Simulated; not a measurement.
Intended: C₂H₆N (SMILES C[N-]C), charge -1, singlet, at a GFN2-xTB geometry (a gas-phase anion, which may not be bound at this level), MP2/6-31G.

Here is a job for the program.
Input:
```yaml
crystal:
  periodic: [false, false, false]
  atoms:
    - {symbol: C, position_ang: [-0.00450711, -0.16012117, 1.14423294]}
    - {symbol: N, position_ang: [0.05359214, 0.63577940, -0.00002007]}
    - {symbol: C, position_ang: [-0.02236646, -0.15868797, -1.14422288]}
    - {symbol: H, position_ang: [0.82977693, -0.94369191, 1.23989698]}
    - {symbol: H, position_ang: [0.05529176, 0.46516035, 2.04681331]}
    - {symbol: H, position_ang: [-0.95658511, -0.79311257, 1.25393224]}
    - {symbol: H, position_ang: [0.81031525, -0.94213013, -1.25387748]}
    - {symbol: H, position_ang: [0.02334443, 0.46772410, -2.04684276]}
    - {symbol: H, position_ang: [-0.97604679, -0.79155078, -1.23984221]}
basis:
  gaussian:
    orbitals: 6-31G
total_charge: -1
magnetization: {spin_polarized: true, initial_magnetization: 1}
correlation: {method: mp2}
```

Output, abridged:

```
Error: a molecule whose nuclei and cores have a total charge of 25 cannot have a net charge of -1 together with 1 unpaired electrons
```

Problem. Find the mistake and give the fix.

Solution. initial_magnetization was given the multiplicity, not the unpaired electrons. The program stops before any SCF cycle: `Error: a molecule whose nuclei and cores have a total charge of 25 cannot have a net charge of -1 together with 1 unpaired electrons`. Mend: 0.
```diff
 total_charge: -1
-magnetization: {spin_polarized: true, initial_magnetization: 1}
+magnetization: {spin_polarized: false}
 correlation: {method: mp2}
```
The mended run converges to -133.79608 Eh.
